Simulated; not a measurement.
Reaction (substitution at a C–C bond): `Cc1ncc[nH]1` + `[NH2][AlH][OH]` → `C[NH][AlH][OH]` + `c1c[nH]cn1`

Computed with an electronic-structure code on PBE0-D4/def2-TZVP structures; ΔE is electronic, products minus reactants. CCSD(T)/CBS is the MP2 limit (def2-TZVPP, def2-QZVPP) plus CCSD(T) − MP2 in def2-TZVPP, frozen cores. This one scheme is used for every species. DFT in def2-TZVPP. B3LYP here is the variant with VWN-RPA as its local correlation; programs differ in this. Each species was taken in one conformer, which may not be the lowest.

```
             level  ΔE (kJ/mol)
       LDA (SPW92)         65.8
            PBE-D4         62.8
         r2SCAN-D4         66.6
          PBE-QIDH         67.1
            r2SCAN         66.2
             B3LYP         61.2
     CCSD/def2-SVP         57.1
SCS-MP2/def2-QZVPP         65.5
```

(1) What does CCSD(T)/CBS give? (Best estimate.)

Largest T1 diagnostic among the species: 0.012.

Results:

(1) The calculation gave: +66.1 kJ/mol. The listed levels differ from it by -0.3, -3.3, 0.5, 1.0, 0.1, -4.9, -9.0, -0.6 kJ/mol.

Leaving LDA and LC-ωPBE aside and taking each functional with its dispersion term where it has one, the values, not all of them listed here, spread over 7.4 kJ/mol, from BLYP-D4 to B97M-V. LDA lies +4.1 kJ/mol from PBE without D4. From BLYP to BHLYP (50 % exact exchange), in def2-TZVPP and without D4, ΔE moves by +5.0 kJ/mol. At CCSD(T), def2-SVP lies −9.0 kJ/mol from the extrapolated value and def2-TZVPP −2.0 kJ/mol.

CCSD(T)/CBS has its own doubt, a few kJ/mol and more with outer-core shells, so smaller differences from it don't rank the levels.

Wall times of runs on species here (7 to 12 atoms): BLYP-D4/def2-TZVPP single point (4 runs), 1.3 to 2.6 s each; PBE0-D4/def2-TZVP vibrational analysis (4 runs), 62 s to 3.1 min each. They ran on 2 to 4 threads of various Arm Neoverse and Intel Xeon processors (where recorded). Some hosts were shared, so the times are rough. The program was a development build.
